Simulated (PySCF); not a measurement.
Isomers of C6H5FO, one GFN2-xTB conformer each. Single-point energies are computed at PBE0/pcSseg-1 (PySCF, gas phase, no added dispersion term), electronic only.

```csv
SMILES,GFN2-xTB relative energy (kcal/mol)
C=C(C)c1c(F)c1=O,1.1
C#CCC(=O)C(=C)F,0.0
```

Conformers: `[CH2:1]=[C:2]([CH3:3])[c:4]1[c:5]([F:6])[c:7]1=[O:8]` with C1–C2–C4–C5 -177°; `[CH:1]#[C:2][CH2:3][C:4](=[O:5])[C:6](=[CH2:7])[F:8]` with C2–C3–C4–O5 -112°, C3–C4–C6–C7 -174°.

What does PBE0/pcSseg-1 give for the same structures?

| SMILES | PBE0/pcSseg-1 E (Eh) | PBE0/pcSseg-1 (kcal/mol) | GFN2-xTB (kcal/mol) | point group |
| --- | --- | --- | --- | --- |
| C=C(C)c1c(F)c1=O | -406.11183 | 0.0 | 1.1 | near Cs |
| C#CCC(=O)C(=C)F | -406.11026 | 1.0 | 0.0 | C1 |

GFN2-xTB puts C#CCC(=O)C(=C)F lowest instead. As drawn, the lower has a three-membered ring, which the higher lacks. Neighbours under 2.5 kcal/mol apart (C=C(C)c1c(F)c1=O and C#CCC(=O)C(=C)F) can change places with a better method, another conformer or zero-point energy.

Which frontier levels, dipoles and rotational constants go with these structures?

```csv
SMILES,"HOMO (eV, PBE0/pcSseg-1)",LUMO (eV),dipole (D),"A, B, C (MHz)"
C=C(C)c1c(F)c1=O,-7.36,-1.83,4.39,"2768, 1658, 1044"
C#CCC(=O)C(=C)F,-7.71,-2.11,1.25,"2976, 1728, 1304"
```

Time and hardware: of two timed runs behind this (PBE0/pcSseg-1 NMR shielding; inputs of 13 atoms), the shorter needed 21 s of wall time and the longer 28 s, on one thread of Intel Xeon Platinum 8259CL or Intel Xeon Platinum 8488C. The hosts were shared with other jobs.
